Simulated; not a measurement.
All-electron atom: the mendelevium ion Md+ in [Rn] 5f13 7s1. Calculated with a radial shooting solver on a logarithmic mesh with Libxc functionals: scalar-relativistic Kohn-Sham, PBEsol, spin-polarised, spherical densities, point nucleus; open shells are filled with parallel spins first (spin-orbit coupling, left out, can overturn this in heavy ions).

Local quantities along the radius. ELF = 1/(1 + alpha^2) is the electron localisation function; alpha = (tau - tau_W)/tau_unif compares the Pauli kinetic energy density with that of the uniform gas (summed over spins). tau is taken from the large components.

```
   r/bohr * ELF (the largest magnitude, 1, reaches the edge; | marks zero)
0.0009338 |                                                      *
 0.001096 |                                                      *
 0.001286 |                                                      *
 0.001509 |                                                      *
 0.001771 |                                                      *
 0.002078 |                                                      *
 0.002419 |                                                      *
 0.002839 |                                                      *
 0.003332 |                                                      *
  0.00391 |                                                      *
 0.004588 |                                                     *
 0.005384 |                                                     *
 0.006268 |                                                    *
 0.007356 |                                                  *
 0.008632 |                                             *
  0.01013 |                                      *
  0.01189 |                            *
  0.01395 |                    *
  0.01637 |                 *
  0.01906 |                   *
  0.02236 |                         *
  0.02625 |                                 *
   0.0308 |                                       *
  0.03614 |                                        *
  0.04241 |                                     *
  0.04938 |                              *
  0.05794 |                     *
    0.068 |                  *
   0.0798 |                        *
  0.09364 |                                  *
   0.1099 |                                      *
   0.1279 |                                  *
   0.1501 |                       *
   0.1762 |                 *
   0.2067 |                        *
   0.2426 |                                   *
   0.2847 |                                      *
   0.3315 |                                 *
    0.389 |                    *
   0.4565 |               *
   0.5357 |                          *
   0.6286 |                                  *
   0.7377 |                                *
   0.8657 |                           *
    1.008 |                        *
    1.183 |                         *
    1.388 |                           *
    1.629 |                          *
    1.911 |                     *
    2.243 |             *
    2.611 |        *
    3.064 |       *
    3.596 |             *
     4.22 |                        *
    4.952 |                                  *
    5.811 |                                       *
    6.765 |                                      *
    7.939 |                              *
    9.316 |              *
```

On this mesh the ELF has minima near r = 0.016, 0.068, 0.18, 0.46, 1.0, 3.1 bohr, which separate the shells, and maxima near 0.036 (0.75), 0.11 (0.70), 0.28 (0.71), 0.63 (0.63), 1.4 (0.51), 5.8 (0.72).

The run behind this took 0.44 s of wall time on one thread (processor not recorded).
